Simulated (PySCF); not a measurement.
A GIAO shielding run with PySCF 2.14.0 with density-fitted response routines (density fitting, non-relativistic, gas phase) on SMILES CS[Si@@H](N)[SiH2][SiH2]C#N, C2H10N2SSi3:

```
$ OMP_NUM_THREADS=1 python probes_run.py task.json out

{"job": {"kind": "nmr", "xc": "PBE0", "basis": "pcSseg-1"}, "charge": 0, "multiplicity": 1}
C     -3.212538    -0.498096     0.700908
S     -2.302539     1.038598     1.027869
Si    -0.863979     0.913586    -0.573276
N      0.145002     2.269121    -0.259171
Si     0.461328    -0.986660    -0.444638
Si     2.752620    -0.608709    -0.457065
C      3.465735    -0.893202     1.243947
N      3.875285    -1.079413     2.297974
H     -3.994826    -0.567181     1.449532
H     -3.652525    -0.462359    -0.291426
H     -2.542421    -1.349139     0.786626
H     -1.681543     1.018985    -1.797292
H     -0.248748     3.071702     0.204638
H      0.818717     2.561509    -0.945895
H      0.116764    -1.827756     0.714811
H      0.144103    -1.853508    -1.597038
H      3.552032    -1.508469    -1.298238
H      3.158774     0.767311    -0.773922
```

Hardware: 1 thread of an Arm Neoverse N1, shared host. The job also computes population analyses, field gradients.

Q: How large is the calculation?

A: 94 electrons, 214 basis functions and 1198 auxiliary functions.

Q: How long does it take, and how much memory does it need?

A: 73 s of wall time, with 14 SCF cycles and 5 response iterations; peak memory 0.95 GiB. Times on a shared host scatter by some tens of per cent.
